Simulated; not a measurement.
Relaxations of different proposals for one formula. SiCF4. Multiplicity 1 throughout.

A. direct bond, ends eclipsed
B. two intended bridges, folded
C. trans-bent
D. two monomers face to face
E. two intended bridges, planar ring
F. direct bond, ends staggered
G. three ligands on one centre, atom Si1

Question: Pick the start whose final structure lies lowest (PBE-D3(BJ)/def2-TZVP, restricted as run).

Answer: G (final structure: network as at the start; three-dimensional, 5 bonds (1 C with 2 neighbours, 4 F with 1 neighbour, 1 Si with 4 neighbours) F[C][Si](F)(F)F; Cs).

```json
[
 {"": "A", "first stationary point": "first-order saddle (C2v; mode on Si/C/F; against the end: C–Si 1.71 against 1.89 Å; sorted bond angles differing by up to 17°; F–C–Si–F torsions 0/180° against 54/169°)", "final structure": "network as at the start; three-dimensional, 5 bonds (1 C with 3 neighbours, 4 F with 1 neighbour, 1 Si with 3 neighbours) FC(F)=[Si](F)F", "point group": "Cs", "ΔE (kcal/mol)": "8.6"},
 {"": "B", "first stationary point": "very flat minimum", "final structure": "complex of F2Si + CF2 (closest contact F···F 3.3 Å); against E: another conformation or arrangement", "point group": "C1", "ΔE (kcal/mol)": "33.1"},
 {"": "C", "first stationary point": "minimum", "final structure": "network as at the start; three-dimensional, 5 bonds (1 C with 3 neighbours, 4 F with 1 neighbour, 1 Si with 3 neighbours) FC(F)=[Si](F)F", "point group": "Cs", "ΔE (kcal/mol)": "8.6"},
 {"": "D", "first stationary point": "first-order saddle (Cs; mode on F/Si)", "final structure": "three-dimensional, 5 bonds (1 C with 3 neighbours, 4 F with 1 neighbour, 1 Si with 3 neighbours) FC(F)=[Si](F)F", "point group": "Cs", "ΔE (kcal/mol)": "8.6"},
 {"": "E", "first stationary point": "first-order saddle (Cs; mode on C/F/Si)", "final structure": "complex of F2Si + CF2 (closest contact C···F 3.2 Å)", "point group": "Cs", "ΔE (kcal/mol)": "33.1"},
 {"": "F", "first stationary point": "first-order saddle (C2v; mode on Si/C/F; against the end: C–Si 1.71 against 1.89 Å; sorted bond angles differing by up to 17°; F–C–Si–F torsions 0/180° against 54/169°)", "final structure": "network as at the start; three-dimensional, 5 bonds (1 C with 3 neighbours, 4 F with 1 neighbour, 1 Si with 3 neighbours) FC(F)=[Si](F)F", "point group": "Cs", "ΔE (kcal/mol)": "8.6"},
 {"": "G", "first stationary point": "minimum", "final structure": "network as at the start; three-dimensional, 5 bonds (1 C with 2 neighbours, 4 F with 1 neighbour, 1 Si with 4 neighbours) F[C][Si](F)(F)F", "point group": "Cs", "ΔE (kcal/mol)": "0.0"}
]
```

A symmetric start tends to keep its symmetry and may stop on a saddle point; such points were followed down their imaginary modes. ΔE is the electronic energy of the final structure above the lowest one found. Bonds are judged by distance (1.2 times the sum of covalent radii, 1.32 for bridging hydrogen, 1.5 where pieces are held stiffly; atoms across a flat four-ring of two O, N, S or halogen bridges, and doubly bridged s-block atoms, are not joined). An optimiser finds the nearest stationary point, so a lower structure may exist.
B, E: Distances between the pieces and their soft modes are only loosely converged.
G: The multiplicity was held at 1; other spin states were not compared, and one may lie lower.
